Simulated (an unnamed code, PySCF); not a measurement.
B(H)2(F)(HNMe2) (C2H9BFN), SMILES BF.CNC (of its parts, which are bonded in the computed structure), neutral, multiplicity 1. Atoms are numbered in the order given.

```xyz
14

B     -0.5397    -0.6193    -0.8906
H      0.4229    -1.3156    -1.2140
H     -1.5550    -1.2411    -0.5810
F     -0.7806     0.4601    -1.7416
C      1.0962     0.9557     0.3197
N     -0.0660     0.0857     0.5271
C      0.1422    -0.9115     1.5776
H      1.3523     1.5106     1.2353
H      1.9458     0.3295     0.0159
H      0.8646     1.6475    -0.4988
H     -0.8620     0.6733     0.7856
H      0.4261    -0.4377     2.5294
H      0.9397    -1.5945     1.2563
H     -0.7793    -1.4930     1.7054
```

Geometry: PBE0-D3(BJ)/def2-SVP. The structure was generated by enumeration; whether it is a known compound was not checked.

Two levels are set side by side: PBE-D3(BJ)/def2-SVP (unnamed code) and PBE0-D3(BJ)/def2-SVP (unnamed code). Each level has its own optimised geometry; the coordinates shown are those of the second. Frequencies come from the Hessian of PySCF at each geometry. Differences are taken from unrounded values.

| quantity | PBE0-D3(BJ) | PBE-D3(BJ) | PBE-D3(BJ) minus PBE0-D3(BJ) |
|---|---|---|---|
| mean bond length (Å) | 1.235 | 1.245 | 0.010 |
| bond B1–F4 (Å) | 1.395 | 1.405 | 0.010 |
| bond B1–N6 (Å) | 1.653 | 1.669 | 0.017 |
| bond C5–N6 (Å) | 1.466 | 1.479 | 0.012 |
| bond N6–C7 (Å) | 1.463 | 1.476 | 0.012 |
| bond B1–H2 (Å) | 1.231 | 1.240 | 0.009 |
| bond B1–H3 (Å) | 1.230 | 1.239 | 0.009 |
| bond C5–H8 (Å) | 1.101 | 1.109 | 0.008 |
| bond C5–H9 (Å) | 1.098 | 1.106 | 0.008 |
| bond C5–H10 (Å) | 1.096 | 1.105 | 0.008 |
| bond N6–H11 (Å) | 1.023 | 1.032 | 0.009 |
| bond C7–H12 (Å) | 1.100 | 1.109 | 0.008 |
| bond C7–H13 (Å) | 1.098 | 1.106 | 0.008 |
| bond C7–H14 (Å) | 1.097 | 1.105 | 0.008 |
| highest harmonic wavenumber (cm⁻¹) | 3519 | 3390 | -129 |
| mean harmonic wavenumber (cm⁻¹) | 1485 | 1436 | -49 |
| zero-point energy (kcal/mol) | 76.41 | 73.88 | -2.52 |

Exact exchange shortens and stiffens bonds; PBE has none. Differences between two approximate levels are no errors against the true value.
